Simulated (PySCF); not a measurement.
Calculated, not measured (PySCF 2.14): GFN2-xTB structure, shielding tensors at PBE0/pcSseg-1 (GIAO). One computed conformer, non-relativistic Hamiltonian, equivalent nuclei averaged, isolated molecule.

Chemical shifts δ = σref − σ; ¹H and ¹³C against TMS, all at this level. Shifts are as computed. Against solution values, carbons near 30 ppm lie about +3 ppm off and those near 130 ppm about +5 ppm; carbons on Cl a further +6 ppm. Of 1211 compounds with measured shifts, 218 miss one by over three times the rms of a fit or turn the order of signals round; such compounds aren't used in these exercises. Carbons bonded to Cl come out too deshielded. OH and NH positions are gas-phase values without hydrogen bonding to other molecules.

Task: Order these molecules by the shift of their most shielded carbon, lowest δ first.
A. [SiH3]CCc1ncco1
B. CN[Si@H]1C[C@H](C)C1
C. ClC(Cl)(Cl)C1[SiH2]C[SiH2]1

Result: C (-8.5 ppm, sp3 CH2 bonded to 2 Si), A (12.3 ppm, sp3 CH2 bonded to Si), B (24.7 ppm, sp3 CH in a ring).

Task: Order these molecules by the shift of their most deshielded carbon, lowest δ first.
A. CC(/C=N\[SiH3])=C\C=O
B. CN[Si@H]1C[C@H](C)C1
C. C=C([SiH3])/C=N\C(C)=O
D. [SiH3]CCc1ncco1

Result: B (33.2 ppm, methyl carbon bonded to N), D (170.8 ppm, substituted aromatic carbon next to the ring oxygen), C (180.6 ppm, amide carbonyl carbon), A (193.4 ppm, aldehyde carbonyl carbon).

Task: How many ¹³C and ¹H signals does each give (equivalence by symmetry and fast rotation, but not about amide C–N or C=N bonds)? `C=C([SiH3])/C=N\C(C)=O`, `CC(/C=N\[SiH3])=C\C=O`, `CN[Si@H]1C[C@H](C)C1`, `[SiH3]CCc1ncco1`, `ClC(Cl)(Cl)C1[SiH2]C[SiH2]1`

Result: C=C([SiH3])/C=N\C(C)=O: 5 C, 5 H; CC(/C=N\[SiH3])=C\C=O: 5 C, 5 H; CN[Si@H]1C[C@H](C)C1: 4 C, 7 H; [SiH3]CCc1ncco1: 5 C, 5 H; ClC(Cl)(Cl)C1[SiH2]C[SiH2]1: 3 C, 5 H.

Run times: 5 timed runs behind this (PBE0/pcSseg-1 NMR shielding; inputs of 15 to 20 atoms) took 30 s to 1.7 min of wall time each (median 67 s), on one thread of various Arm Neoverse and Intel Xeon processors. The hosts were shared with other jobs.
